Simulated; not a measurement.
The gradient vanishes at this geometry of Se2H2 (point group C2v).

```xyz
4

Se    -0.1966    -0.2558    -1.2780
Se    -0.1966    -0.2558     1.2780
H      0.9613    -0.3320     0.0000
H     -0.5682     0.8435     0.0000
```
Charge 0, spin multiplicity 1.

Task: Minimum or saddle, according to PBE-D3(BJ)/def2-TZVP, restricted?

Result: First-order saddle, 1096i cm⁻¹. Modes (cm⁻¹): 1096i, 255, 386, 778, 1521, 1658. The lowest imaginary mode moves mainly H4, H3. Stepping along it and relaxing lowers the energy by 49.6 kcal/mol: the atoms rearrange to a network that is a twisted (dihedral 90°) chain H–Se–Se–H, SMILES [SeH][SeH], and the point group is then C2 (minimum). The finite-difference Hessian keeps the D3 coordination weights fixed.
